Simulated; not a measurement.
`[SH][Zn][Cl]` + CH₃OH → `C[O][Zn][Cl]` + H₂S at 298.15 K and 1 bar (ligand exchange at a Zn–S bond).

Calculated with an electronic-structure code (gas phase, PBE0-D4/def2-TZVP geometries, no zero-point term in ΔE). CBS: MP2 limit from def2 TZ/QZ plus the TZ coupled-cluster correction, frozen cores. This one scheme is used for every species. Scalar relativity is left out up to krypton. Each species was taken in one conformer, which may not be the lowest.

```tsv
species	CCSD(T)/CBS energy (Eh)	H − E (kJ/mol)	S (J/(mol·K))
`[SH][Zn][Cl]`	-2636.62673	42.0	306.5
CH₃OH	-115.61712	146.3	238.2
`C[O][Zn][Cl]`	-2353.24457	129.9	334.9
H₂S	-398.97279	49.9	205.7
```

H − E and S are ideal-gas, rigid-rotor, harmonic terms from PBE0-D4/def2-TZVP, for one conformer and one mirror image of each species. 1 Eh = 2625.50 kJ/mol, R = 8.31446 J/(mol·K).

Problem. By hand: ΔE, ΔH, ΔS and ΔG.

Solution. ΔE = (-2353.24457) + (-398.97279) − (-2636.62673) − (-115.61712) = 0.02649 Eh = 69.5 kJ/mol. Δ(H − E) = 129.9 + 49.9 − 42.0 − 146.3 = -8.5, so ΔH = 61.0 kJ/mol. ΔS = 334.9 + 205.7 − 306.5 − 238.2 = -4.1 J/(mol·K). ΔG = 61.0 − 298.15 × (-4.1)/1000 = 62.2 kJ/mol.

Problem. By hand: the equilibrium constant, and the temperature at which ΔG would vanish if ΔH and ΔS stayed fixed.

Solution. log₁₀ K = −ΔG/(RT ln 10) = -10.9. ΔH and −TΔS have one sign here, so there is no such temperature.

The number of gas molecules stays the same, so ΔS is small and ΔH decides. A doubt of 5 kJ/mol in ΔE shifts log₁₀ K by 0.9 here. Other conformers and mirror images would add mixing entropy, several J/(mol·K) or more a flexible species. These are equilibria of isolated gas molecules and say nothing of rates. Largest T1 diagnostic: 0.015 (customary marks: 0.02 for closed shells, 0.045 for open ones).

ΔS is within the doubt of such terms, so its sign, and with it that verdict, could turn.

Wall-clock times of runs on species here (3 to 7 atoms): PBE0-D4/def2-TZVP relaxation (4 runs), 0.6 to 25 s each; PBE0-D4/def2-TZVP vibrational analysis (4 runs), 2.9 to 68 s each. They ran on 2 to 4 threads of AMD EPYC 7R43 or Arm Neoverse V2 (where recorded). Some hosts were shared, so the times are rough. The program was a development build.
